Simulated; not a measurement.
`S[Si@H]1O[C@@H]1Cl` + H₂ → `S[SiH]1CO1` + HCl at 700 K and 1 bar (hydrogenolysis of a C–Cl bond).

Computed with an electronic-structure code on PBE0-D4/def2-TZVP structures; ΔE is electronic, products minus reactants. CCSD(T)/CBS adds triple-zeta CCSD(T) − MP2 to the extrapolated MP2 energy (def2 sets, frozen cores). This one scheme is used for every species. Each species was taken in one conformer, which may not be the lowest.

```
             species  CCSD(T)/CBS energy (Eh)  H − E (kJ/mol)  S (J/(mol·K))
`S[Si@H]1O[C@@H]1Cl`              -1261.67177           174.8          448.6
                  H₂                 -1.17544            46.8          155.3
        `S[SiH]1CO1`               -802.49340           190.6          406.2
                 HCl               -460.38127            38.4          211.8
```

H − E and S are ideal-gas, rigid-rotor, harmonic terms from PBE0-D4/def2-TZVP, for one conformer and one mirror image of each species. For small species the MP2-based limit differs from directly extrapolated CCSD(T) by up to some mEh (0.8 for H₂); such offsets cancel only in part. 1 Eh = 2625.50 kJ/mol, R = 8.31446 J/(mol·K).

Question: By hand: ΔE, ΔH, ΔS and ΔG.

Answer: ΔE = (-802.49340) + (-460.38127) − (-1261.67177) − (-1.17544) = -0.02746 Eh = -72.1 kJ/mol. Δ(H − E) = 190.6 + 38.4 − 174.8 − 46.8 = 7.4, so ΔH = -64.7 kJ/mol. ΔS = 406.2 + 211.8 − 448.6 − 155.3 = 14.1 J/(mol·K). ΔG = -64.7 − 700 × (14.1)/1000 = -74.6 kJ/mol.

Question: By hand: the equilibrium constant, and the temperature at which ΔG would vanish if ΔH and ΔS stayed fixed.

Answer: log₁₀ K = −ΔG/(RT ln 10) = 5.6. ΔH and −TΔS have one sign here, so there is no such temperature.

The number of gas molecules stays the same, so ΔS is small and ΔH decides. A doubt of 5 kJ/mol in ΔE shifts log₁₀ K by 0.4 here. Other conformers and mirror images would add mixing entropy, several J/(mol·K) or more a flexible species. These are equilibria of isolated gas molecules and say nothing of rates. Largest T1 diagnostic: 0.014 (customary marks: 0.02 for closed shells, 0.045 for open ones).

Wall-clock times of runs on species here (2 to 8 atoms): PBE0-D4/def2-TZVP relaxation (4 runs), 0.15 to 42 s each; PBE0-D4/def2-TZVP vibrational analysis (4 runs), 0.15 s to 1.8 min each. They ran on 2 to 4 threads of Arm Neoverse V2 (where recorded). Some hosts were shared with other jobs. The program was a development build.
